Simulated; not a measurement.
## 1,2-elimination

Start structure (CH₇InN₂, singlet), relaxed at PBE0-D4/def2-TZVP:

In1  (0.093, -0.095, 0.091)
N2  (1.975, 0.417, 0.641)
N3  (-0.458, -1.900, 0.829)
H4  (0.258, -2.538, 1.141)
C5  (-1.164, 1.132, -1.128)
H6  (2.391, -0.046, 1.436)
H7  (2.239, 1.390, 0.648)
H8  (-1.190, -2.419, 0.369)
H9  (-0.623, 1.443, -2.023)
H10  (-2.061, 0.589, -1.425)
H11  (-1.460, 2.026, -0.578)
(Å)

The step: CH₇InN₂ ([CH3][In]([NH2])[NH2]) → CH₄InN ([CH3][In][NH]) + NH₃ (still joined by a long In–N bond); bonds formed: N2–H4; bonds broken: N3–H4; bonds weakened to dative contacts: In1–N2. Computed with an electronic-structure code (basis: def2-TZVPP and def2-QZVPP); correlated methods freeze the cores. Filled d shells of the heavier atoms are correlated. Core potentials replace the inner electrons of the atoms past krypton. The def2 sets are not built for correlating such inner shells, so the correlated values are less sure here. Extrapolation: Hartree–Fock as exp(−7.88 √X), correlation as X^−2.97. Energies below are by CCSD(T) at an estimated basis limit (MP2 extrapolated from triple and quadruple zeta, plus CCSD(T) − MP2 in triple zeta).

Question: What are the electronic barrier and the energy of the step, from the start structure to the end structure? (To be estimated.)

Answer: By the calculation: Barrier 43.07 kcal/mol; step energy 31.60 kcal/mol (uphill); reverse barrier, their difference, 11.47 kcal/mol. Barrier and step energy count from the start structure, the reverse barrier from the end structure.

The saddle point: One imaginary mode of 1437i cm⁻¹.
| pair | start (Å) | saddle (Å) | end (Å) |
| --- | --- | --- | --- |
| N2–H4 | 3.45 | 1.28 | 1.03 |
| In1–N2 | 2.03 | 2.26 | 2.44 |
| N3–H4 | 1.01 | 1.33 | 2.12 |

Zero-point energy (harmonic, PBE0-D4): ZPE is 53.36 kcal/mol at the start and 51.35 kcal/mol at the saddle, so the barrier goes from 43.07 to 41.06 kcal/mol.

The T1 diagnostic stays at or below 0.022. The restricted Hartree–Fock reference is unstable towards an unrestricted one at one or more of these structures.

Labels in which every atom is bracketed show which atoms are joined, not bond orders.

For scale, one of the runs: CCSD(T)/def2-TZVPP, 241 basis functions, launched by `dft run in.yaml --threads 8 --pin off --events-out ev --progress --plain --max-ram 19148MiB`. Time: 64 s of wall clock on 8 CPU threads of an Intel Xeon Platinum 8259CL; the host was shared. Peak host memory: 5.3 GiB.
